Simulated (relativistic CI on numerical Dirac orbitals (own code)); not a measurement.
# Slater and spin-orbit integrals, Ra⁷²⁺

Method of calculation: Dirac-Coulomb-Breit CI, KLI orbitals optimised for each configuration, model QED, unscaled Slater integrals (own radial code, finite nucleus).

Slater integrals F^k, G^k are unscaled and averaged over j, outside the closed core [Ne]; ζ comes from projecting the Hamiltonian with its Breit term on Σ l·s of the shell.

- 3s²3p⁴: F^2(3p,3p) = 656980, ζ(3p) = 4.4294e+06 cm⁻¹; <r>(3p) = 0.1468, <r^2>(3p) = 0.02509 (bohr units).
- 3s²3p³3d: F^2(3p,3p) = 656700, ζ(3p) = 4.4277e+06, F^2(3p,3d) = 666660, G^1(3p,3d) = 692400, G^3(3p,3d) = 466700, ζ(3d) = 574020 cm⁻¹; <r>(3p) = 0.1469, <r^2>(3p) = 0.02511, <r>(3d) = 0.1316, <r^2>(3d) = 0.01998 (bohr units).
- 3s3p⁵: G^1(3s,3p) = 845590, ζ(3p) = 4.4296e+06 cm⁻¹; <r>(3s) = 0.1472, <r^2>(3s) = 0.02488, <r>(3p) = 0.1468, <r^2>(3p) = 0.0251 (bohr units).

Averages of the first 10 configurations, taken without configuration mixing, which lowers the lowest level and can move excited configurations by several eV; other configurations of the list can lie among them:

| Configuration | Parity | States | Average energy above the lowest level (eV) |
| --- | --- | --- | --- |
| 3s²3p⁴ | even | 15 | 559.5 |
| 3s²3p³3d | odd | 200 | 1244.1 |
| 3s3p⁵ | odd | 12 | 1377.1 |
| 3p⁶ | even | 1 | 2224.1 |
| 3s3p⁴3d | even | 300 | 2048.9 |
| 3s3p³3d² | odd | 1800 | 2731.9 |
| 3p⁵3d | odd | 60 | 2883.1 |
| 3s²3p²3d4p | odd | 900 | 5520.0 |
| 3s²3p³4s | odd | 40 | 4513.5 |
| 3s3p³3d4s | odd | 800 | 5991.8 |

Time and hardware: the run behind this took 2.7 s (wall time) on one thread of Arm Neoverse V1. The host was shared with other jobs, which can slow a run.
